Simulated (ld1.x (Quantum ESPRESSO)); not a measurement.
Scattering properties, TM potential for curium

```
Element                 : curium (Cm)
Generator               : ld1.x (Quantum ESPRESSO) 7.5
Type                    : norm-conserving Troullier–Martins (Kleinman–Bylander form)
Functional              : LDA (PZ)
Relativity              : scalar-relativistic
Frozen core             : [Xe] 4f14 5d10
Valence charge          : 18
Reference configuration : 5f7 6s2 6p6 6d1 7s1.5 7p0.5
Partial waves           : 6p (bound): rc 2.05 bohr; 6d (bound): rc 3.10 bohr; 5f (bound): rc 1.20 bohr; 6s (bound): rc 1.45 bohr
Local potential         : the s channel
Core correction         : none
```

Occupied shells without a wave of their own: 7p, 7s. They enter only through the test configuration that unscreens the potential.

The phase is arctan(r·u′/u) with u = r·R(r), unwrapped; energies in Ry, scanned from -6 to 5 Ry. A pole is an energy at which the radial function vanishes at the test radius. The pseudo phase is shifted by a multiple of π to meet the all-electron one at the reference energy, and phase errors are pseudo minus all-electron; the curves can meet again beyond the range given. Levels narrower than the energy grid can be missing from the lists of poles.

```tsv
channel	radius (bohr)	reference energy (Ry)	poles, all-electron	poles, pseudo	unbroken range about the reference energy with phases within 0.05 rad	phase error 1 Ry above the reference energy (rad)
s	3.33	-4.20	-4.18, 1.16	-4.18, 1.10	below -0.4	-0.000
p	3.33	-1.98	-1.90, 2.64	-1.90, 2.50	below 0.3	-0.001
d	3.33	-0.21	0.38, 4.90	0.38, 4.47	below 1.8	-0.004
f	3.33	-0.57	-0.54, 2.91	-0.54, 2.96	below 4.5	+0.002
```

Phases in the s channel:

```tsv
E (Ry)	all-electron	pseudo
-6.00	1.438	1.438
-5.48	1.430	1.430
-4.96	1.420	1.420
-4.44	1.401	1.401
-3.92	-1.730	-1.730
-3.40	-1.753	-1.753
-2.88	-1.777	-1.777
-2.36	-1.810	-1.810
-1.84	-1.863	-1.864
-1.32	-1.969	-1.970
-0.80	-2.282	-2.293
-0.28	-3.698	-3.745
0.24	-4.460	-4.475
0.76	-4.643	-4.652
1.28	-4.730	-4.739
1.80	-4.793	-4.805
2.32	-4.859	-4.878
2.84	-4.956	-4.997
3.36	-5.178	-5.334
3.88	-6.169	-6.809
4.40	-7.369	-7.514
4.92	-7.627	-7.682
```

Run time: the run behind this took 4.3 s (wall time) on one thread (processor not recorded).
